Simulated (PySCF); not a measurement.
Isomers of C3H7N. Gas-phase values, no solvent. One relaxed conformer stands for each flexible species; it need not be the lowest. Strings in code marks are SMILES.

Calculation: PySCF with B3LYP-D3(BJ)/def2-TZVP // PBE0-D4/def2-TZVP. B3LYP has the VWN-RPA correlation part, as in Gaussian. Excitations are Tamm–Dancoff values on a coarser integration grid. The basis has no diffuse functions, so Rydberg states are missing or too high.

```csv
species,T1 excitation (TDA) (eV),HOMO–LUMO gap (eV),S1 oscillator strength,brightest of the four lowest singlets (TDA) (eV),HOMO (eV)
`NC1CC1`,6.09,___,0.014,___,-6.66
`C=NCC` (C–N–C–C torsion 122°),___,___,0.002,7.90,-7.10
`C/C=N\C`,4.12,___,0.000,–,-6.68
`C=CNC` (C–C–N–C torsion 152°),3.98,6.25,0.005,6.33,-5.55
`C/C=C/N`,4.07,6.36,0.008,6.80,-5.51
`C(=C/N)/C`,4.13,6.21,___,6.95,___
```

Task: What belongs in the gaps?

Result: 
- `NC1CC1`, HOMO–LUMO gap (eV): 7.62
- `NC1CC1`, brightest of the four lowest singlets (TDA) (eV): 7.49
- `C=NCC` (C–N–C–C torsion 122°), T1 excitation (TDA) (eV): 4.14
- `C=NCC` (C–N–C–C torsion 122°), HOMO–LUMO gap (eV): 6.55
- `C/C=N\C`, HOMO–LUMO gap (eV): 6.44
- `C(=C/N)/C`, S1 oscillator strength: 0.006
- `C(=C/N)/C`, HOMO (eV): -5.53
